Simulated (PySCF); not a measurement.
## NMR parameters of Hg(CN)2

Hg(CN)2, C2HgN2, point group D∞h.

Bonds: Hg1-C2 2.016 Å, Hg1-C4 2.016 Å, C2-N3 1.160 Å, C4-N5 1.160 Å.

GIAO calculations in PySCF on the PBE0-D3(BJ)/def2-SVP structure: isolated species, scalar relativity only through the core potential, equivalent atoms averaged; basis pcSseg-1 (def2-TZVP on Hg).

(1) Give the isotropic shieldings (ppm) with KT2, PBE0.

(2) And the chemical shifts, against references computed in the same way?

(3) Which part of the shielding of N3/N5 depends on the functional?

Results:

(1) 
| atoms | environment | KT2 | PBE0 |
| --- | --- | --- | --- |
| N3/N5 | nitrogen bonded to C | -65.2 | -93.6 |
| C2/C4 | carbon bonded to Hg, N | 80.9 | 65.6 |
| HOMO–LUMO gap (eV) | – | 5.62 | 7.79 |

(2) 
```csv
atoms,"nucleus, reference",KT2,PBE0
N3/N5,"15N, NH3",329.5,359.3
C2/C4,"13C, TMS",102.3,118.8
```

(3) Diamagnetic: KT2 337, PBE0 336 ppm; paramagnetic: KT2 -402, PBE0 -430 ppm. The diamagnetic part, set mainly by inner electrons, hardly moves; the paramagnetic part goes with low-lying magnetically allowed excitations and carries the spread.

Hg is described by an effective core potential, so it has no shielding of its own here; spin–orbit effects on the atoms bonded to it, which can be large, are absent, and the values of these neighbours are rough. Experimental scales use liquid or dissolved standards, which lie at an offset from isolated NH3 (liquid NH3: subtract about 20 ppm). Unscaled 15N shifts of sp2 nitrogen come out 20 to 40 ppm too high even then.

Wall time of the runs with 5 atoms in the input: PBE0/pcSseg-1 Hg:def2-TZVP NMR shielding, 7.8 s; KT2/pcSseg-1 Hg:def2-TZVP NMR shielding, 11 s. They ran on one thread (processor not recorded). The times give a sense of scale, and aren't a controlled comparison.
